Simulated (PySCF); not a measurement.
# Structure elucidation problem

Molecular formula: C6H16N2Si. Simulated spectra:

¹H NMR (400 MHz, computed): δ 6.14 (m, 1H), 5.10 (m, 1H), 4.91 (s, 3H), 4.22 (m, 1H), 2.05 (br s, 1H), 1.20 (s, 9H).

¹³C{¹H} NMR (computed): δ 147.8 (CH), 91.4 (CH2), 56.8 (C), 30.8 (CH3, 3C).

Computational details: NMR shieldings at PBE0/pcSseg-1/GIAO, geometry: GFN2-xTB, in PySCF 2.14 (in vacuum, one computed conformer, rapidly exchanging positions averaged, relativity neglected).

References, each an isolated molecule treated in the same way: ¹H (σ = 31.72 ppm) and ¹³C (σ = 186.93 ppm) vs TMS.

Question: Choose the structure that fits.
A. C=N[Si@H](C(C)C)N(C)C
B. CN([SiH3])N1CCCCC1
C. C=CN([SiH3])NC(C)(C)C

Answer: C. 

The formula gives 1 degree of unsaturation (no ring in the answer). 4 carbon signals for 6 carbons: some carbons are equivalent by symmetry or fast rotation. Carbon types of the structure: 1 × C, 1 × CH, 1 × CH2, 3 × CH3, leaving 4 H on heteroatoms. δC 147.8: alkene carbon bearing nitrogen; an sp2 carbon further deshielded by the attached heteroatom. δC 91.4: β carbon of an enol-ether or enamine type C=C; the O or N lone pair pushes π density onto this β carbon and shields it. δC 30.8: methyl carbon; a saturated carbon with 1 carbon neighbour and no heteroatom attached. δH 6.14: hydrogen on an alkene carbon bearing nitrogen; a vinylic proton, deshielded by the sp2 carbon and the C=C anisotropy. δH 5.10, 4.22: hydrogen on a β carbon of an enol-ether or enamine type C=C.

The others: CN([SiH3])N1CCCCC1 has carbons computed at 57.6, 43.5, 31.7, 28.3, with a different DEPT pattern; C=N[Si@H](C(C)C)N(C)C would give 5 carbon signals, not 4.

OH/NH shifts are gas-phase values; hydrogen bonding in solution moves them, usually downfield. Shifts are as computed. Against solution values, carbons near 30 ppm lie about +3 ppm off and those near 130 ppm about +5 ppm. Of 1211 compounds with measured shifts, 218 miss one by over three times the rms of a fit or turn the order of signals round; such compounds aren't used in these exercises. Multiplicities follow the n + 1 count of equivalent neighbours, as no J values were calculated; m marks all less simple cases, F and P coupling included.

Cost: 3 timed runs behind this (PBE0/pcSseg-1 NMR shielding; inputs of 25 atoms) needed 53 s to 1.8 min of wall time each, on one thread of Arm Neoverse V1 (where recorded). Some hosts were shared with other jobs.
